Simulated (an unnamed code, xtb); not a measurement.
# Two structures of CH5AlMgSn

We compare X, a singlet given by its coordinates, with Y, a singlet given by its coordinates. Both are isolated molecules in the gas phase, relaxed with PBE0-D3(BJ)/def2-SVP.

X (Å):

```xyz
9

C     0.6081    1.5188    1.2056
Al   -0.5876    0.0713    1.7322
Mg    0.8844   -1.3134   -0.3653
Sn   -0.0429    1.2834   -0.9496
H     1.6941    1.4686    1.3679
H     0.2493    2.5136    1.5232
H     0.2459   -1.3840    1.5469
H    -1.8075    0.0256    2.7500
H    -1.2821   -0.0436    0.0354
```

Close contacts (Å): C1–Al2 1.95, C1–Sn4 2.26, Al2–Mg3 2.91, Mg3–Sn4 2.82, C1–H5 1.10, C1–H6 1.10, Al2–H7 1.69, Al2–H8 1.59, Al2–H9 1.84, Mg3–H7 2.02, Sn4–H9 2.07.

Y (Å):

| atom | x (Å) | y (Å) | z (Å) |
| --- | --- | --- | --- |
| C | 0.5294 | 1.8098 | 1.1353 |
| Al | -0.3904 | 0.3595 | 0.2011 |
| Mg | 0.8589 | 0.5483 | 2.7889 |
| Sn | -0.3405 | -1.9522 | 2.0248 |
| H | -0.1279 | 2.6860 | 1.2910 |
| H | 1.4207 | 2.1613 | 0.5822 |
| H | 0.5748 | -1.1281 | 0.4993 |
| H | -1.4388 | -0.4445 | 1.4208 |
| H | -1.0915 | 0.2080 | -1.2190 |

Close contacts (Å): C1–Al2 1.96, C1–Mg3 2.11, Al2–Mg3 2.88, Al2–Sn4 2.94, Mg3–Sn4 2.88, C1–H5 1.11, C1–H6 1.11, Al2–H7 1.80, Al2–H8 1.80, Al2–H9 1.59, Sn4–H7 1.96, Sn4–H8 1.96.

Energies in hartree; the thermal terms are from PBE0-D3(BJ)/def2-SVP harmonic frequencies (ideal gas, rigid rotor, one conformer each, 298.15 K, 1 atm) and include the zero-point energy:

|  | X | Y |
| --- | --- | --- |
| E, CCSD(T)/def2-SVP | −695.867286 | −695.863891 |
| E, MP2/def2-SVP | −695.801734 | −695.800263 |
| E, MP2/def2-TZVPP | −696.445457 | −696.442268 |
| zero-point energy | 0.046265 | 0.046181 |
| H(298 K) − E | 0.054113 | 0.054041 |
| G(298 K) − E | 0.014232 | 0.013979 |

Task: Correct the CCSD(T) difference for the basis set by the MP2 change, then work out ΔE, ΔE₀, ΔH and ΔG for X → Y in kJ/mol (1 Eh = 2625.50 kJ/mol) and the equilibrium ratio [Y]/[X].

Result: 1. Differences Y − X: CCSD(T) +0.003395, MP2 in the small set +0.001471, MP2 in the large set +0.003189 Eh.
2. ΔE = +0.003395 + (+0.003189 − (+0.001471)) = +0.005113 Eh = +13.42 kJ/mol.
3. ΔE₀ = ΔE + ΔZPE = +0.005113 + (−0.000084) Eh = +13.20 kJ/mol.
4. ΔH = ΔE + (−0.000072) Eh = +13.24 kJ/mol.
5. ΔG = ΔE + (−0.000253) Eh = +12.76 kJ/mol, so ΔS = (ΔH − ΔG)/T = +1.6 J/(mol K).
6. kT = 0.9442 mEh, so K = [Y]/[X] = exp(−ΔG/kT) = exp(−5.15) ≈ 0.0058.

Structure X is favoured at this temperature. An error of 4 kJ/mol in ΔG would change K by a factor of 5. PBE0-D3(BJ)/def2-SVP found them nearly level. HF/def2-SVP gave ΔE the other sign. Mirror images and further conformers aren't counted.

Other levels gave ΔE = +0.9 (PBE0-D3(BJ)/def2-SVP); −7.6 (HF/def2-SVP); +3.9 (MP2/def2-SVP); +8.9 (CCSD(T)/def2-SVP) kJ/mol. The correlated steps freeze 11 core orbitals; the filled d shell of Sn is correlated; the last core shell of Mg is correlated, in a basis made for valence electrons. Atoms past krypton carry core potentials in the def2 sets, without spin–orbit terms. Programs: unnamed code.

The unnamed code was a development build.
